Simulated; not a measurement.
Consider the ligand exchange at a Ge–S bond: `C[S][Ge][SH]` + NH₃ → `[NH2][Ge][SH]` + CH₃SH.

Isolated molecules relaxed with PBE0-D4/def2-TZVP; ΔE leaves out vibrations. CCSD(T)/CBS is the MP2 limit (def2-TZVPP, def2-QZVPP) plus CCSD(T) − MP2 in def2-TZVPP, frozen cores. This one scheme is used for every species. For Ge outer-core shells are correlated without core-valence functions, which leaves a few kJ/mol of doubt a bond. Scalar relativity is left out up to krypton. Each species was taken in one conformer, which may not be the lowest.

| species | CCSD(T)/CBS(def2) energy (Eh) |
| --- | --- |
| `C[S][Ge][SH]` | -2912.17004 |
| NH₃ | -56.50880 |
| `[NH2][Ge][SH]` | -2530.43678 |
| CH₃SH | -438.22835 |

(1) Work out ΔE.

Largest T1 diagnostic among the species: 0.014.

Results:

(1) ΔE = (-2530.43678) + (-438.22835) − (-2912.17004) − (-56.50880) = 0.01371 Eh = +8.6 kcal/mol.

The D4 term adds +1.6 kcal/mol with B3LYP and +0.9 kcal/mol with PBE0; it sums over pairs of atoms, weighted by their polarisabilities, and B3LYP, whose exchange is more repulsive, gets the larger term. From PBE to PBE0 (25 % exact exchange), in def2-TZVPP and without D4, ΔE moves by −0.8 kcal/mol. In def2-TZVPP, CCSD(T) changes the Hartree–Fock value by +3.0 kcal/mol (the triples alone add +1.1 kcal/mol) and MP2 changes it by +3.9 kcal/mol.

B3LYP here is the variant with VWN-RPA as its local correlation; programs differ in this.

Wall-clock times of runs on species here (4 to 8 atoms): PBE0-D4/def2-TZVPP single point (4 runs), 0.35 to 5 s each on 2 to 4 threads; CCSD(T)/def2-QZVPP single point (3 runs), 10 to 21 s each on 2 to 4 threads, plus one NVIDIA H100 GPU for one of the runs. They ran on various AMD EPYC, Arm Neoverse and Intel Xeon processors. The hosts and some GPUs were shared with other jobs. The program was a development build.
